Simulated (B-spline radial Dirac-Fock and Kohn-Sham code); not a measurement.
# Relativistic shifts of the levels of Am⁶⁷⁺

System: the Am⁶⁷⁺ ion, configuration [Ar] 3d10.

Both columns are ΔSCF binding energies of the configuration average from a radial atomic solver: non-relativistic Hartree-Fock with a point nucleus, and Dirac-Fock with a finite nucleus and the Coulomb interaction alone, averaged over the two j levels with weights 2j+1.

| shell | Hartree-Fock (eV) | Dirac-Fock (eV) | shift (eV) | shift (%) |
| --- | --- | --- | --- | --- |
| 1s | 112369.8 | 130327.3 | +17957.46 | +15.98 |
| 2s | 23249.3 | 28337.0 | +5087.67 | +21.88 |
| 2p | 22649.4 | 24488.0 | +1838.62 | +8.12 |
| 3s | 8860.4 | 10301.6 | +1441.13 | +16.26 |
| 3p | 8579.6 | 9194.4 | +614.75 | +7.17 |
| 3d | 8078.7 | 8143.2 | +64.47 | +0.80 |

Relativity binds 1s, 2s, 2p, 3s, 3p, 3d more strongly, among those listed most of all 2s in relative terms.

Values without a named source are computed, but for edge energies of neutral atoms, which are taken from tables.
